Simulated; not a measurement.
nido-2,3-C2B4H8 (F for H, site d on B) (C₂H₇B₄F), relaxed as a singlet with RKS B3LYP-D4/def2-SVP, starting from the GFN2-xTB geometry. Force threshold 0.02 eV/Å.

Another isomer (singlet) lies 0.10 eV lower at PBE0-D4/def2-TZVP; other spin states weren't run for this one.

Start:

```csv
atom,x (Å),y (Å),z (Å)
B1,1.054,0.908,-0.358
B2,-0.620,-1.262,0.292
B3,0.900,-0.421,0.913
B4,-0.472,0.534,0.563
C5,-0.190,0.712,-1.198
C6,-1.037,-0.385,-0.870
F7,-1.296,1.372,1.235
H8,-0.579,1.457,-1.881
H9,1.727,1.864,-0.369
H10,-1.303,-2.059,0.808
H11,1.474,-0.562,1.923
H12,-2.021,-0.411,-1.321
H13,1.741,-0.150,-0.086
H14,0.624,-1.598,0.348
```

Estimate the energy that the relaxation releases and the steps that it takes.

17.2 kJ/mol, in 6 steps; 13 s on 4 threads of Arm Neoverse V1 on a shared host. No frequencies were taken in this run, so the end may be a saddle point.

Does the start keep its bonding and symmetry?

By distances, no bond broke or formed. The bond that changes most is B1–B3, from 1.85 to 1.80 Å (atoms count from 1). Point group Cs at the start, Cs at the end, both within 0.05 Å.

Predict the relaxed structure.


Cartesian coordinates in Å:
```
B 1.0396 0.8943 -0.3498
B -0.6108 -1.2429 0.2915
B 0.8739 -0.4102 0.8820
B -0.5195 0.5462 0.4835
C -0.1859 0.7009 -1.2323
C -1.0349 -0.3987 -0.9024
F -1.2937 1.3679 1.2297
H -0.5740 1.5000 -1.8712
H 1.7494 1.8525 -0.2546
H -1.2544 -2.0373 0.9126
H 1.4497 -0.5435 1.9197
H -2.0560 -0.4192 -1.2953
H 1.7539 -0.1985 -0.1187
H 0.6627 -1.6115 0.3052
```
Bond lengths: 5 × B–B 1.74 to 1.80 Å; 4 × B–C 1.52 to 1.75 Å; 1 × C–C 1.43 Å; 1 × B–F 1.35 Å; 7 × B–H 1.19 to 1.35 Å; 2 × C–H 1.09 Å.
